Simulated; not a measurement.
Polarisability of the einsteinium ion Es5+, [Rn] 5f8, at imaginary frequency. Calculated with a radial shooting solver on a logarithmic mesh with Libxc functionals: scalar-relativistic Kohn-Sham, LDA (Slater exchange, VWN5 correlation), spin-unpolarised, spherical densities, finite nucleus; Fermi nuclear charge, rms radius 5.85 fm (estimated from 0.836 A^(1/3) + 0.57 fm). Response by self-consistent Sternheimer equations with the Hartree and adiabatic LDA kernel, the relativistic mass of each level held fixed and spin-orbit coupling left out.

w (hartree),alpha1(iw) (bohr^3)
0.00266,4.613
0.0143,4.613
0.0360,4.611
0.0697,4.603
0.118,4.585
0.186,4.543
0.280,4.459
0.413,4.298
0.605,4.009
0.892,3.531
1.35,2.826
2.12,1.957
3.59,1.106
6.94,0.4561
17.5,0.1070

Static values: alpha1 = 4.613 bohr^3 (0.6836 angstrom^3; uncoupled 8.925). C6 = 29.07, triple-dipole C9 = 94.33 atomic units. One-pole (London) frequency 4 C6 / (3 alpha1^2) = 1.822 hartree, against 2.506 for minus the highest occupied eigenvalue.

Run time: the calculation behind this took 0.89 s (wall time) on one thread (processor not recorded).
